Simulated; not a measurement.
`CCB(F)F` + `CCCl` → `CCC(C)Cl` + `FBF`  (formal exchange of groups at a C–B bond)

Gas-phase electronic energies from the program, PBE0-D4/def2-TZVP geometries. CCSD(T)/CBS adds triple-zeta CCSD(T) − MP2 to the extrapolated MP2 energy (def2 sets, frozen cores). This one scheme is used for every species. DFT in def2-TZVPP. One conformer a species, not always the lowest.

(1) Is it downhill or uphill in electronic energy at CCSD(T)/CBS, and by how much? (Best estimate.)

(2) What do these levels give: r2SCANh-D4, BHLYP-D4, CAM-B3LYP, CCSD/def2-SVP, SCS-MP2/def2-TZVPP, CCSD(T)/def2-TZVPP? (Estimate.)

(3) What do rigid-rotor, harmonic-oscillator terms from PBE0-D4/def2-TZVP frequencies (298.15 K, 1 bar) make of the CCSD(T)/CBS value? (Best estimate.)

Largest T1 diagnostic among the species: 0.013.

Answers

(1) The program gave: Uphill: ΔE = +0.31 eV.

(2) Computed: r2SCANh-D4 0.39, BHLYP-D4 0.36, CAM-B3LYP 0.41, CCSD/def2-SVP 0.27, SCS-MP2/def2-TZVPP 0.28, CCSD(T)/def2-TZVPP 0.30 eV.

(3) Computed: ΔZPE = -0.02 eV, ΔH = +0.28 eV, ΔS = -22 J/(mol·K), ΔG = +0.35 eV. Modes under 50 cm⁻¹ make the entropy rough.

At CCSD(T), def2-SVP lies −0.06 eV from the extrapolated value and def2-TZVPP −0.00 eV. The D4 term adds −0.08 eV with B3LYP and −0.05 eV with PBE0; it sums over pairs of atoms, weighted by their polarisabilities, and B3LYP, whose exchange is more repulsive, gets the larger term. In def2-TZVPP, CCSD(T) changes the Hartree–Fock value by −0.12 eV (the triples alone add −0.03 eV) and MP2 changes it by −0.17 eV.

B3LYP here is the variant with VWN-RPA as its local correlation; programs differ in this.

Wall times of runs on species here (4 to 14 atoms): PBE0-D4/def2-TZVPP single point (4 runs), 0.6 to 3.1 s each; CCSD(T)/def2-SVP single point (4 runs), 0.4 to 7 s each; PBE0-D4/def2-TZVP relaxation (4 runs), 5.5 to 25 s each; PBE0-D4/def2-TZVP vibrational analysis (4 runs), 14 s to 3.1 min each. They ran on 2 to 4 threads of Arm Neoverse V1 or Arm Neoverse V2 (where recorded). Some hosts were shared with other jobs. The program was a development build.
